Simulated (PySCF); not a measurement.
C2H8FNSi2, SMILES N[Si@H]1[SiH2]C[C@@H]1F.

Geometry: r2SCAN-D4/def2-SVP. The structure was generated by enumeration; whether it is a known compound was not checked. The values are those of a single conformer.

Two levels are set side by side: TDDFT-PBE/def2-SVPD (PySCF) and TDDFT-ωB97X/def2-SVPD (PySCF). Vertical, same geometry. The lowest singlet is HOMO→LUMO 98 % with PBE and HOMO→LUMO 83 % with the other functional; states are paired by order. Differences are taken from unrounded values.

```tsv
quantity	TDDFT-ωB97X
lowest singlet excitation (eV)	5.87
lowest triplet excitation (TDA) (eV)	5.23
first bright state (f over 0.05) (eV)	6.52
its oscillator strength	0.06
```

Problem. What does TDDFT-PBE give, and how far is it from TDDFT-ωB97X? (The exact figures need the calculation; the answer reports its results.)

Solution. 
```
quantity                               TDDFT-PBE  TDDFT-PBE minus TDDFT-ωB97X
-------------------------------------  ---------  ---------------------------
lowest singlet excitation (eV)              4.80                        -1.07
lowest triplet excitation (TDA) (eV)        4.42                        -0.81
first bright state (f over 0.05) (eV)       6.46                        -0.06
its oscillator strength                     0.05                        -0.01
```

Functionals without exact exchange tend to place singlet excitations lower, as here. Differences between two approximate levels are no errors against the true value.

Rough cost on one machine, each run with all the roots and properties that it gave: TDDFT-ωB97X against TDDFT-PBE about 9 times.
